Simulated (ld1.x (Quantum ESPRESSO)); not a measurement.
## Building the TM potential for mendelevium (Md) (LDA (PZ), scalar-relativistic).

```json
{
  "Element": "mendelevium (Md)",
  "Generator": "ld1.x (Quantum ESPRESSO) 7.5",
  "Type": "norm-conserving Troullier–Martins (Kleinman–Bylander form)",
  "Functional": "LDA (PZ)",
  "Relativity": "scalar-relativistic",
  "Frozen core": "[Xe] 4f14 5d10 6s2",
  "Valence charge": "21",
  "Reference configuration": "5f13 6p6 6d0 7s1 7p1",
  "Partial waves": "7s (bound): rc 2.70 bohr; 6p (bound): rc 1.60 bohr; 6d (bound, empty): rc 2.40 bohr; 5f (bound): rc 1.10 bohr",
  "Local potential": "all-electron potential smoothed inside 1.65 bohr (lloc = -1)",
  "Core correction": "none"
}
```

Occupied shells without a wave of their own: 7p. They enter only through the test configuration that unscreens the potential.

All-electron outer shells of the reference configuration (LDA (PZ), scalar-relativistic, ld1.x):

```tsv
shell	level (eV)	outermost node (bohr)	outermost maximum (bohr)
5d	-143.52	0.37	0.67
6s	-64.37	0.65	1.12
6p	-27.53	0.75	1.38
5f	-7.57	0.36	0.81
7s	-5.56	1.47	3.03
6d	-1.89	0.89	2.28
7p	-1.73	1.95	4.76
```

Q: Does the generator finish with these settings?

A: No. ld1.x (Quantum ESPRESSO) 7.5 stopped with "run_pseudo: Errors in PS-KS equation": the pseudo-atom solver did not find the valence states with the expected number of nodes, which is the usual sign of a ghost state. Before that it printed "Warning: n=3, l=1 expected 1 nodes, found 0".

Run time: the calculation behind this lasted 1.4 s of wall time on one thread (processor not recorded).
